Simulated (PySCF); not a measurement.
Nonlinear optical response: 1-bromo-3-chlorobenzene (Clc1cccc(Br)c1, C6H4BrCl)

Geometry:
```tsv
atom	x (Å)	y (Å)	z (Å)
Cl1	-2.643	-2.416	0.083
C2	-1.415	-1.198	0.033
C3	-1.776	0.148	0.067
C4	-0.775	1.116	0.027
C5	0.569	0.756	-0.045
C6	0.902	-0.598	-0.077
Br7	2.715	-1.107	-0.175
C8	-0.078	-1.588	-0.039
H9	-2.830	0.424	0.123
H10	-1.048	2.173	0.053
H11	1.352	1.514	-0.076
H12	0.188	-2.645	-0.064
```

Computed, not measured: quadratic response CAM-B3LYP/aug-cc-pVDZ first hyperpolarisability, Taylor convention, gas phase (PySCF). Geometry: PBE0-D3(BJ)/def2-SVP.

The calculation is non-relativistic, which matters for the atoms heavier than Zn.

Give β for the processes computed.

In au, Taylor convention; the vector part is βᵢ = ⅓ Σⱼ (βᵢⱼⱼ + βⱼᵢⱼ + βⱼⱼᵢ); β∥ is 3/5 of the vector part along the dipole, the dipole points from − to +:
| process | λ (nm) | β vector norm | β∥ | β HRS | depolarisation ratio |
| --- | --- | --- | --- | --- | --- |
| static β(0;0,0) | ∞ | 166.2 | -89.9 | 75.4 | 3.86 |
| second harmonic β(−2ω;ω,ω) | 1907 | 176.6 | -96.5 | 80.4 | 3.84 |
| Pockels β(−ω;ω,0) | 1907 | 169.6 | -92.0 | – | – |
| second harmonic β(−2ω;ω,ω) | 1064 | 204.1 | -113.9 | 93.3 | 3.79 |
| Pockels β(−ω;ω,0) | 1064 | 177.4 | -97.0 | – | – |

Which lowest excitations, dipole and polarisabilities go with it?

S1 5.13 eV (f = 0.005); S2 5.70 eV (f = 0.056); S3 5.71 eV (f = 0.000); dipole 1.66 D; isotropic α 105.4 au static, 105.8 au at 1907 nm, 106.8 au at 1064 nm, 107.1 au at 953.5 nm, 111.2 au at 532 nm.

Timing: the PySCF run behind this (12 atoms in its input) took 52 s of wall time on one thread of Intel Xeon Platinum 8488C, with a peak memory of 1.2 GiB. The host was shared with other jobs, which can slow a run.
